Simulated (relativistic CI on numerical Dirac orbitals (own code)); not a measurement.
Rf II: what numerical and physical settings do to a radial Dirac CI calculation

Reference input:

```
atom Rf  Z=104  charge=1  electrons=103
nucleus A=267  rms_radius_fm=5.9532
hamiltonian dirac-coulomb  breit=on  qed=on  c_scale=1
orbitals kli  potential=per-configuration
slater_scale 1
correlation none
mixing on
grid step=0.0125 r_max=161.8
scf mixing=0.4 start=green max_iterations=150 tolerance=2e-08 node_fill=0.05
configurations
  [Rn] 5f14 6d 7s2
  [Rn] 5f14 6d2 7s
  [Rn] 5f14 6d3
  [Rn] 5f14 6d 7s 7p
  [Rn] 5f14 7s2 7p
end
```

Computed lowest total energy -38590.18625 Ha, first excitation 5012.1 cm⁻¹, 65 SCF steps. Runs with settings changed; * marks those that are bad on purpose (the QED terms keep the true α when c is scaled):

```
                                     Changed        Outcome   Lowest level  ΔE (Ha)  First excitation (cm⁻¹)  SCF steps                                                                                                                    Message
             Breit term off, grid step 0.006      converged  6d 7s2 2D_3/2    -59.5                   5204.3         65                                                                                                                           
iteration limit 30, nuclear radius 5.3579 fm      converged  6d 7s2 2D_3/2    -8.07                   5010.5         65                                                                                                                           
                          iteration limit 20      converged  6d 7s2 2D_3/2        0                   5012.1         65                                                                                                                           
                    nuclear radius 7.7392 fm      converged  6d 7s2 2D_3/2     25.3                   5017.2         65                                                                                                                           
             end of the grid at 24.27 bohr *  not converged                                                          52                                                                                                    orbital 7p3/2 not found
                      speed of light × 0.4 *  not converged                                                           1  SCF of 1s2 2s2 2p6 3s2 3p6 3d10 4s2 4p6 4d10 4f14 5s2 5p6 5d10 5f14 6s2 6p6 6d 7s2 stopped: an orbital could not be found
```

With so few configurations and no correlation, terms lie too far apart (by 10 to 50 % near neutrality), their order can be wrong, and levels of other configurations are missing.
